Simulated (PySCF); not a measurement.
A geometry optimisation on `N[c-]12->[Zr+]345([Cl])([Cl])([Cl])<-[cH]([cH]->3[cH]->41)[cH]->52` (Zr(C5H4NH2)Cl3).

Computed with PBE0-D3(BJ)/def2-SVP geometry optimisation, gas phase, def2 core potentials past Kr (PySCF 2.14.0). Start geometry: GFN2-xTB. The input is one job of a driver script: a line of settings, then coordinates in Å.

Input:
```
{"job": {"xc": "PBE0", "basis": "def2-SVP", "d3": "d3bj", "grid": 1, "maxiter": 30, "shake": 0.03, "kind": "geom"}, "charge": 0, "multiplicity": 1}
Zr     0.374020    -0.039060    -1.403990
C     -0.779450    -0.069650     0.709670
N     -2.214460    -0.148070     0.549160
C      0.242390    -1.145500     0.664520
C      1.457160    -0.641690     0.612110
C      1.364690     0.802130     0.653100
C      0.025710     1.139750     0.705910
H     -2.617870     0.680920     0.896520
H     -2.564120    -0.999690     0.939460
H     -0.133680    -2.206580     0.796460
H      2.351430    -1.209990     0.751240
H      2.225910     1.478290     0.778060
H     -0.485890     2.178600     0.793340
Cl     2.234330     0.067440    -2.553570
Cl    -0.779550     1.753880    -2.411270
Cl    -0.734990    -1.674720    -2.414310
```

Output:
```
step   0  E = -1675.43752399  max force = 0.150447
step   1  E = -1675.48757629  max force = 0.031114
step   2  E = -1675.49276919  max force = 0.012220
step   3  E = -1675.49540307  max force = 0.011099
step   4  E = -1675.49606781  max force = 0.008169
step   5  E = -1675.49636776  max force = 0.002787
step   6  E = -1675.49644463  max force = 0.001580
step   7  E = -1675.49648346  max force = 0.001416
step   8  E = -1675.49651190  max force = 0.001083
step   9  E = -1675.49653335  max force = 0.000933
... (5 lines left out)
step  15  E = -1675.49724617  max force = 0.004783
step  16  E = -1675.49758854  max force = 0.005570
step  17  E = -1675.49761414  max force = 0.004038
step  18  E = -1675.49792633  max force = 0.002318
step  19  E = -1675.49801890  max force = 0.001871
step  20  E = -1675.49808529  max force = 0.001295
step  21  E = -1675.49811207  max force = 0.000784
step  22  E = -1675.49813017  max force = 0.000497
step  23  E = -1675.49813492  max force = 0.000465
step  24  E = -1675.49813607  max force = 0.000338
optimisation converged
```

Energies in Eh; «max force» is the largest Cartesian gradient component in Eh/bohr.

Q: How much energy does the optimisation release, in kcal/mol?

A: E(step 0) − E(last step) = 0.060612 Eh, which is 38.0 kcal/mol.

Q: Give the first gradient maximum in eV/Å.

A: With 1 Eh/bohr = 51.422 eV/Å, 7.736 eV/Å.

Main results: final energy -1675.49814 Eh after 24 steps; dipole 4.49 D.

The run took 11 min wall on one thread, Intel Xeon Platinum 8488C (x86_64), shared host with 96 logical CPUs at a one-minute load of 40, and the process peaked at 1.1 GiB of memory.
Labels such as C1 count atoms from 1, the log's own numbers from 0.
